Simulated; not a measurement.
**Reading a saddle point**

A first-order saddle point of CH₉AsGe, closed shell, PBE0-D4/def2-TZVP, with one imaginary mode of 1191i cm⁻¹:

```
12
angstrom
Ge -0.5621 -0.0668 0.6435
H 1.2405 0.0580 0.1798
H -1.8210 -0.8243 0.1744
H -0.3614 -0.3120 2.1505
C -0.8546 1.8284 0.2240
H 1.9500 -0.5878 -0.0767
As 1.0910 -2.0721 -0.5406
H -0.8573 1.9733 -0.8571
H -1.8217 2.1452 0.6204
H -0.0649 2.4406 0.6594
H 0.8279 -1.2176 -1.7693
H 1.2334 -3.3646 -1.4082
```

Program: an electronic-structure code. Basis: def2-TZVPP and def2-QZVPP. Cores are frozen in the correlated methods. Filled d shells of the heavier atoms are correlated. The def2 sets are not built for correlating such inner shells, so the correlated values are less sure here. Extrapolation: Hartree–Fock as exp(−7.88 √X), correlation as X^−2.97.

**Question.** Which contacts change along the imaginary mode, and what lies on either side? (Judge from chemistry; the calculation decides.)

**Answer.** Computed: The step is CH₆Ge ([CH3][GeH3]) + AsH₃ → CH₇AsGe ([CH3][GeH2][AsH2]) + H₂, with the molecules in contact on both sides. Shortening one way: Ge1–As7, H2–H6; lengthening the same way: Ge1–H2, H6–As7.
| pair | one side (Å) | saddle (Å) | other side (Å) |
| --- | --- | --- | --- |
| Ge1–As7 | 3.92 | 2.86 | 2.43 |
| H2–H6 | 3.29 | 0.99 | 0.75 |
| Ge1–H2 | 1.54 | 1.87 | 3.84 |
| H6–As7 | 1.52 | 1.78 | 3.33 |

**Question.** Which side is lower, and how far does the saddle lie above each? (An estimate is asked for; the value comes from the calculation.)

**Answer.** The calculation gives: The side with Ge1–As7, H2–H6 short is lower by 18.0 kJ/mol; the saddle lies 265.3 kJ/mol above it and 247.3 kJ/mol above the other (CCSD(T) at an estimated basis limit (MP2 extrapolated from triple and quadruple zeta, plus CCSD(T) − MP2 in triple zeta); electronic energies).

No T1 diagnostic of these runs exceeds 0.012.

Labels in which every atom is bracketed show which atoms are joined, not bond orders.

For scale, one of the runs: CCSD(T)/def2-TZVPP, 253 basis functions, launched by `dft run in.yaml --threads 8 --pin off --events-out ev --progress --plain --max-ram 19148MiB`. Time: 2.5 min of wall clock on 8 CPU threads of an Arm Neoverse V2; the host was shared. Peak host memory: 5.6 GiB.
